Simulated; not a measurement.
The first iterations of a band of Cl3HSi + ClH (7 atoms, charge 0, multiplicity 1).

Computed with an electronic-structure code, RKS PBE-D4/def2-SVP.

```
movable images  : 9
climbing image  : yes
spring          : 5.0 eV/Å²
optimiser       : quadratic models (default)
start path      : through a guess of the saddle point
force threshold : 0.05 eV/Å
iteration limit : 60
end points      : relaxed
```

Initial state:

```xyz
7
Properties=species:S:1:pos:R:3
Si 0.364 0.000 -0.283
H 0.327 0.000 1.204
Cl 2.334 0.000 -0.899
Cl -0.561 1.684 -1.024
Cl -0.561 -1.684 -1.024
Cl -2.825 0.000 1.573
H -2.335 0.000 2.775
```

Final state:

```xyz
7
Properties=species:S:1:pos:R:3
Si -0.440 0.000 -0.894
H -0.492 0.000 3.007
Cl 1.194 0.000 0.349
Cl -0.401 1.675 -2.076
Cl -0.401 -1.675 -2.076
Cl -2.152 0.000 0.237
H -0.567 0.000 3.773
```

| iteration | highest image above the first end (eV) | largest band force component (eV/Å) |
| --- | --- | --- |
| 1 | 3.655 | 7.372 |
| 2 | 2.970 | 3.043 |
| 3 | 1.760 | 3.008 |
| 4 | 1.413 | 1.294 |

**Question.** Does the band converge within its limit, and where does its top end?

**Answer.** The forces met the threshold. It ended after 13 iterations with the highest image 1.481 eV above the first end. A vibrational analysis at the climbing image gives one clearly imaginary mode, 780i cm⁻¹: a first-order saddle point. The orbitals stay closed-shell, which can raise the energy where a bond breaks towards radicals; this wasn't checked here.

The run took 2.9 min on 2 threads of Intel(R) Xeon(R) Platinum 8488C (Sapphire Rapids), on a shared host, peak memory 0.22 GiB.
